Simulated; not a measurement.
The numbers below are computed, except where a source is named.
Species: Rf2+. Configuration: [Hg] 5f14 6p5 7s2 6d1 (not the ground configuration). Level of theory: Dirac Kohn-Sham, PBEsol, spin-unpolarised, spherical densities, finite nucleus; open shells fill j = l - 1/2 first; Fermi nuclear charge, rms radius 5.95 fm (estimated from 0.836 A^(1/3) + 0.57 fm) (a radial shooting solver on a logarithmic mesh with Libxc functionals).

Normalised radial functions P(r) = r R(r) (large component), r in bohr:

r            7s1/2
0.0006583   0.0319
0.0008994   0.0379
0.001229    0.0444
0.001679    0.0510
0.002293    0.0569
0.003133    0.0608
0.004246    0.0610
0.005801    0.0548
0.007925    0.0393
0.01083     0.0123
0.01479    -0.0251
0.02021    -0.0647
0.0276     -0.0885
0.03771    -0.0713
0.05152    -0.0002
0.07038     0.0928
0.09616     0.1189
0.1314      0.0078
0.178      -0.1460
0.2432     -0.1228
0.3323      0.1203
0.4539      0.2289
0.6202     -0.0464
0.8472     -0.3516
1.157      -0.2203
1.581       0.2712
2.16        0.6658
2.951       0.6639
4.032       0.3712
5.508       0.1140
7.525       0.0166

7s1/2: eigenvalue -21.002 eV, 6 radial nodes at r = 0.0121, 0.0516, 0.133, 0.289, 0.597, 1.35 bohr, <r> = 2.78 bohr, 90 % of the charge inside 3.95 bohr.

The calculation behind this took 0.24 s of wall time on one thread (processor not recorded).
